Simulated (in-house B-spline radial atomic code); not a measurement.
**RPA and G0W0 on PBEsol: Ra II (Ra+)**

Configuration [Rn] 7s1, highest spin, mean-field start PBEsol. Computed with a B-spline radial code for spherical atoms: all electrons, scalar-relativistic (spin-free one-electron X2C), finite nucleus, each spin shell either full or empty, empty states to l = 9 with an (l + 1/2)⁻⁴ tail; G0W0 by contour deformation at full frequency.

Without the two-electron picture change, the correlation of inner shells comes somewhat too large for so heavy an element.

RPA overbinds a lone outer s electron by self-correlation, and G0W0 tends to as well.

Command:
```bash
python run_gw.py task.json out
```
Settings (radii: box in bohr, nucleus in fm):
```
Z                        88
electrons                87
configuration            [Rn] 7s1
hamiltonian              x2c
method                   pbesol
lmax                     9
rms_radius               5.7211
spin_polarised           True
box_radius               23.78
intervals                69
ion_configuration        [Xe] 4f14 5d10 6s2 6p6
```

Run time, properties included: 27 s on 1 thread of Arm Neoverse N1, on a shared host.

Energies (hartree):

| term | value |
| --- | --- |
| mean-field total | -24974.55205 |
| Hartree-Fock functional on these orbitals | -24974.42247 |
| direct second order | -8.9064 |
| second-order exchange | 2.196 |
| SOSEX correction | 2.0674 |

Q: What is the RPA correlation energy, and what remains with SOSEX?

A: RPA gives -7.8293 hartree (-2.45 eV per electron); RPA + SOSEX gives -5.7619, and the second-order doubles -6.7104 hartree (no singles). RPA lacks exchange-type terms and so overcorrelates at short range.

Quasi-particle levels (eV):

| level | occupied | mean field | Σx - vxc | Σc | QP weight | G0W0 |
| --- | --- | --- | --- | --- | --- | --- |
| 7s up | yes | -8.004 | -1.42 | ? | ? | ? |
| 7s down | no | -7.176 | 3.61 | -2.09 | 0.745 | -5.657 |

G0W0 = mean field + (Σx - vxc) + Σc, with Σc (partial-wave tail included) taken at the quasi-particle energy. Only the outer levels were computed. Levels of low weight are left out.

Q: Where does G0W0 put 7s up?

A: At -10.572 eV, with Σc = -1.15 eV and a quasi-particle weight of 0.896. The tabulated removal energy is 10.147 eV (NIST, measured); the calculation leaves out spin-orbit coupling, Breit and QED terms, and what these don't explain is the method's own error.

Q: What does it cost to remove one electron (to [Xe] 4f14 5d10 6s2 6p6) by differences of total energies, each species on its own start (correlation terms add to the Hartree-Fock functional)?

A: PBEsol 10.223 eV, Hartree-Fock functional 9.397 eV, + RPA 10.601 eV, + RPA + SOSEX 10.068 eV, + second order 10.711 eV. Tabulated: 10.147 eV (NIST, measured); the calculation leaves out spin-orbit coupling, Breit and QED terms, and what these don't explain is the method's own error.
